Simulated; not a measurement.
The numbers below are computed, except where a source is named.
Ga4.75+, configuration [Ar] 3d(up 4.25, down 4) (fractional occupations, a model configuration).

Level of theory: non-relativistic Kohn-Sham, r2SCAN, spin-polarised, spherical densities, point nucleus; meta-GGA in the generalised Kohn-Sham scheme (a radial shooting solver on a logarithmic mesh with Libxc functionals).

Energy parts (eV):
total: -52191.144
kinetic: 52159.673
electron-nucleus: -122871.349
Hartree: 20497.352
exchange-correlation: -1976.820

Orbitals (lengths in bohr, moments of r in powers of bohr; r(90%) holds 90 % of the orbital's charge):
orbital  occ.  eigenvalue (eV)  <1/r>  r(90%)       <r^4>
1s down     1        -10201.68  30.50  0.0880  0.00002734
1s up       1        -10201.68  30.50  0.0880  0.00002734
2s up       1        -1325.116  6.694   0.342    0.005756
2s down     1        -1324.839  6.695   0.342    0.005753
2p up       3        -1181.330  6.646   0.313    0.004107
2p down     3        -1181.127  6.647   0.313    0.004104
3s up       1        -225.6585  2.172   0.971      0.3779
3s down     1        -225.2170  2.171   0.971      0.3786
3p up       3        -177.9967  2.054    1.02      0.4568
3p down     3        -177.5508  2.052    1.02      0.4580
3d up    4.25         -96.0345  1.787    1.17      0.8306
3d down     4         -95.5787  1.784    1.18      0.8379

The highest occupied level is 3d down at -95.579 eV. Spin moment in Bohr magnetons: 0.25. Summed over all electrons, <r^2> = 9.668 bohr^2, which gives a Langevin (diamagnetic) susceptibility term of -7.66 x 10^-6 cm^3/mol. The density falls to 0.001 e/bohr^3 at r = 2.24 bohr.

Run time: the run behind this took 0.16 s on one thread (processor not recorded).
